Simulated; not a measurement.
All-electron atom: Cf I in [Xe] 4f14 5d10 5f10 6s1 6p6 7s2 7p1 (not the ground configuration).

All-electron calculation, scalar-relativistic Kohn-Sham, SCAN, spin-unpolarised, spherical densities, finite nucleus; meta-GGA in the generalised Kohn-Sham scheme; Fermi nuclear charge, rms radius 5.84 fm (estimated from 0.836 A^(1/3) + 0.57 fm). Program: a radial shooting solver on a logarithmic mesh with Libxc functionals.

Energy parts (eV):
part                       energy
total                  -895681.49
kinetic                1082765.91
electron-nucleus      -2293801.33
Hartree                 329802.67
exchange-correlation    -14448.74

Orbitals (lengths in bohr, moments of r in powers of bohr; <r^-3> diverges for s and p1/2):
[
 {"orbital": "1s", "occ.": "2", "eigenvalue (eV)": "-135634.2", "<r^-3>": "-"},
 {"orbital": "2s", "occ.": "2", "eigenvalue (eV)": "-26039.93", "<r^-3>": "-"},
 {"orbital": "2p", "occ.": "6", "eigenvalue (eV)": "-21120.95", "<r^-3>": "62500"},
 {"orbital": "3s", "occ.": "2", "eigenvalue (eV)": "-6727.901", "<r^-3>": "-"},
 {"orbital": "3p", "occ.": "6", "eigenvalue (eV)": "-5377.794", "<r^-3>": "15560"},
 {"orbital": "3d", "occ.": "10", "eigenvalue (eV)": "-4314.170", "<r^-3>": "1621"},
 {"orbital": "4s", "occ.": "2", "eigenvalue (eV)": "-1789.549", "<r^-3>": "-"},
 {"orbital": "4p", "occ.": "6", "eigenvalue (eV)": "-1348.390", "<r^-3>": "4231"},
 {"orbital": "4d", "occ.": "10", "eigenvalue (eV)": "-941.4249", "<r^-3>": "407.7"},
 {"orbital": "4f", "occ.": "14", "eigenvalue (eV)": "-525.9655", "<r^-3>": "93.28"},
 {"orbital": "5s", "occ.": "2", "eigenvalue (eV)": "-413.2575", "<r^-3>": "-"},
 {"orbital": "5p", "occ.": "6", "eigenvalue (eV)": "-273.3563", "<r^-3>": "1063"},
 {"orbital": "5d", "occ.": "10", "eigenvalue (eV)": "-135.3802", "<r^-3>": "86.13"},
 {"orbital": "6s", "occ.": "1", "eigenvalue (eV)": "-63.0393", "<r^-3>": "-"},
 {"orbital": "6p", "occ.": "6", "eigenvalue (eV)": "-30.3965", "<r^-3>": "162.5"},
 {"orbital": "5f", "occ.": "10", "eigenvalue (eV)": "-10.6701", "<r^-3>": "10.03"},
 {"orbital": "7s", "occ.": "2", "eigenvalue (eV)": "-6.2177", "<r^-3>": "-"},
 {"orbital": "7p", "occ.": "1", "eigenvalue (eV)": "-1.9204", "<r^-3>": "11.17"}
]

The highest occupied level is 7p at -1.920 eV. The density falls to 0.001 e/bohr^3 at r = 5.45 bohr. Summed over all electrons, <r^2> = 111.2 bohr^2, which gives a Langevin (diamagnetic) susceptibility term of -88 x 10^-6 cm^3/mol.

Empty levels of this run are not shown, since the potential may be unsettled where no density lies.

Cost: the run behind this took 0.28 s of wall time on one thread (processor not recorded).
